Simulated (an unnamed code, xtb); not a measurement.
## Two structures of CH10BNSi2

Structure X: `B[Si@@H](C)N[SiH3]`, a singlet. Structure Y: a singlet given by its coordinates. Both are isolated molecules in the gas phase, relaxed with B3LYP/def2-SVP; the shapes shown needn't be the lowest conformers.

X (Å):

| atom | x (Å) | y (Å) | z (Å) |
| --- | --- | --- | --- |
| C | -0.7932 | -1.7372 | 1.2076 |
| B | -2.9023 | 0.6239 | 1.0256 |
| N | -1.0188 | -0.0545 | -1.3376 |
| Si | -1.0895 | -0.0311 | 0.4227 |
| Si | 0.3141 | 0.2231 | -2.4276 |
| H | -3.8902 | 0.4512 | 0.3492 |
| H | -3.0698 | 1.1598 | 2.0953 |
| H | 0.0214 | 0.8653 | 0.8697 |
| H | 0.1857 | -2.1336 | 0.8903 |
| H | -1.5647 | -2.4649 | 0.9070 |
| H | -0.7926 | -1.6735 | 2.3087 |
| H | -1.8880 | -0.3418 | -1.7857 |
| H | -0.1009 | 1.1104 | -3.5573 |
| H | 1.4079 | 0.8759 | -1.6542 |
| H | 0.8590 | -1.0303 | -3.0411 |

Y (Å):

| atom | x (Å) | y (Å) | z (Å) |
| --- | --- | --- | --- |
| C | 0.6117 | 0.5891 | 2.6471 |
| B | -2.2950 | 1.5452 | 0.0708 |
| N | -0.2462 | -0.3930 | -0.1184 |
| Si | -1.2536 | 0.4756 | -1.3057 |
| Si | -0.7386 | 0.0516 | 1.4644 |
| H | -2.1605 | 2.7499 | 0.0959 |
| H | -3.3790 | 1.1226 | 0.4073 |
| H | -0.3820 | 1.2272 | -2.2663 |
| H | -2.0474 | -0.4790 | -2.1458 |
| H | 0.4513 | -1.1031 | -0.3235 |
| H | -1.5684 | 1.3852 | 1.2675 |
| H | -1.7026 | -0.8479 | 2.1581 |
| H | 0.1837 | 0.9622 | 3.5915 |
| H | 1.2582 | -0.2721 | 2.8897 |
| H | 1.2418 | 1.3753 | 2.2036 |

Close contacts (Å): C1–Si5 1.87, B2–Si4 2.03, N3–Si4 1.78, N3–Si5 1.72, Si4–Si5 2.85, C1–H13 1.10, C1–H14 1.10, C1–H15 1.10, B2–H6 1.21, B2–H7 1.21, B2–H11 1.41, N3–H10 1.02, Si4–H8 1.50, Si4–H9 1.50, Si5–H11 1.58, Si5–H12 1.49.

Question: Estimate E(Y) − E(X) at the level CCSD(T)/def2-SVP + ΔMP2/def2-TZVPP.

Answer: Calculated at CCSD(T)/def2-SVP + ΔMP2/def2-TZVPP: E(Y) − E(X) = −0.363 eV, so structure Y lies lower.

How the difference moves with the method:

```tsv
level	geometry	E(Y) − E(X) (eV)	departure from the last row (eV)	job, with rough time for the two
B3LYP/def2-SVP	B3LYP/def2-SVP	−0.268	+0.095	optimisation, 3.5 min
HF/def2-SVP	B3LYP/def2-SVP	+0.222	+0.585	part of the CCSD(T) run
MP2/def2-SVP	B3LYP/def2-SVP	−0.343	+0.020	part of the CCSD(T) run
CCSD(T)/def2-SVP	B3LYP/def2-SVP	−0.292	+0.072	single point
CCSD(T)/def2-SVP + ΔMP2/def2-TZVPP	B3LYP/def2-SVP	−0.363		single point, 45 s
```

HF/def2-SVP puts the two in the other order. The largest departure from CCSD(T)/def2-SVP + ΔMP2/def2-TZVPP is that of HF/def2-SVP, 0.585 eV. Levels run at GFN2-xTB geometries aren't shown. The last row adds to CCSD(T) the change of the MP2 difference between the two basis sets, here −0.072 eV.

With thermal terms from frequencies at re-optimised GFN2-xTB minima (ideal gas, soft modes damped towards free rotors, one conformer each, 298.15 K, 1 atm): the zero-point term adds +0.031 eV; ΔH is −0.370 and ΔG −0.277 eV.

The correlated steps freeze 13 core orbitals. Mirror images aren't counted in ΔG. Programs: unnamed code, xtb 6.7.1; the last row on 2 threads of Intel(R) Xeon(R) Platinum 8375C CPU @ 2.90GHz (Ice Lake) on a shared host.

Wall time of the runs with 15 atoms in the input: unnamed code (10 runs), 0.26 s to 2 min each. They ran on 2 threads of Intel Xeon Platinum 8375C (Ice Lake). Each time covers all that its run computed. The machines were shared with other jobs. The unnamed code was a development build.
